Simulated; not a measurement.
Results of a calculation; reference values are marked as such.
Task: Numerical settings for the fermium ion Fm2+, [Rn] 5f12. Level of theory: scalar-relativistic Kohn-Sham, SCAN, spin-polarised, spherical densities, finite nucleus; open shells are filled with parallel spins first (spin-orbit coupling, left out, can overturn this in heavy ions); meta-GGA in the generalised Kohn-Sham scheme; Fermi nuclear charge, rms radius 5.89 fm (estimated from 0.836 A^(1/3) + 0.57 fm) (a radial shooting solver on a logarithmic mesh with Libxc functionals). The defaults (mesh step 0.008 in ln r, mesh end at 40 bohr or more with all orbitals vanishing there, Anderson mixing 0.5 over 9 steps, residual threshold near 1e-9 with the energy settled to 1e-9 hartree or 1e-11 of itself, here a cap of 54 iterations) give E = -34697.176 hartree and 5f at -19.127 eV in 13 iterations. Run on one thread of a shared host, so times are rough (Arm Neoverse N1): 0.42 s of CPU time, 0.42 s wall, 13 iterations on 2299 mesh points. One setting is changed at a time: mesh step in ln r 0.02; mesh step in ln r 0.005; mesh step in ln r 0.03; mesh end (bohr) 20; mesh end (bohr) 2; residual threshold 1e-16; residual threshold 0.001; mixing 0.2; linear mixing, mixing 0.2; linear mixing, mixing 1; mixing history 20; iteration cap 8. Which runs fail to converge, and which converge to a wrong energy?

Result: Not converged within the cap: residual threshold 1e-16; linear mixing, mixing 0.2; linear mixing, mixing 1; iteration cap 8. Settled on a wrong energy, with an occupied level pushed above zero by the early mesh end: mesh end (bohr) 2 (+10.7 hartree). Apart from these: settings that end as converged yet miss the energy by more than 1 mhartree: mesh step in ln r 0.02 (+0.0124 hartree); mesh step in ln r 0.03 (+0.0461 hartree).
